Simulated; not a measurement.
Reactions of C$_{2}$H$_{7}$BOSi, SMILES `C=C(O)B[SiH3]`.

Computed with an electronic-structure code on PBE0-D4/def2-TZVP structures; ΔE is electronic, products minus reactants. CCSD(T)/CBS is the MP2 limit (def2-TZVPP, def2-QZVPP) plus CCSD(T) − MP2 in def2-TZVPP, frozen cores. This one scheme is used for every species. def2 core potentials past Kr. For Se, Sn outer-core shells are correlated without core-valence functions, which leaves a few kJ/mol of doubt a bond. Scalar relativity is left out up to krypton. One conformer a species, not always the lowest.

```tsv
reaction	MP2/CBS(def2) (eV)	CCSD(T)/CBS(def2) (eV)
`C=C(O)B[SiH3]` + silanol → disiloxane + `BC(=C)O`	-1.31	-1.23
`C=C(O)B[SiH3]` + `N=CO` → `O/C=N/[SiH3]` + `BC(=C)O`	-0.74	-0.63
`C=C(O)B[SiH3]` + `[SiH3][O][SnH3]` → `[SiH3][SiH2][O][SnH3]` + `BC(=C)O`	-0.11	-0.12
`C=C(O)B[SiH3]` + `O[SiH](S)Cl` → `[SiH3]O[SiH](S)Cl` + `BC(=C)O`	-1.29	-1.21
`C=C(O)B[SiH3]` + `BN[SiH3]` → `BN([SiH3])[SiH3]` + `BC(=C)O`	-0.66	-0.57
`C=C(O)B[SiH3]` + `O=C(O)[SeH]` → `O=C([SeH])O[SiH3]` + `BC(=C)O`	-1.07	-0.99
```

Largest T1 diagnostic: 0.014, for `O/C=N/[SiH3]`.

Wall-clock times of runs on species here (6 to 12 atoms): PBE0-D4/def2-TZVPP single point (14 runs), 0.85 to 15 s each on 2 to 4 threads; CCSD(T)/def2-QZVPP single point, 9.2 min on 2 threads. They ran on various Arm Neoverse and Intel Xeon processors (where recorded). Some hosts were shared with other jobs. The program was a development build.
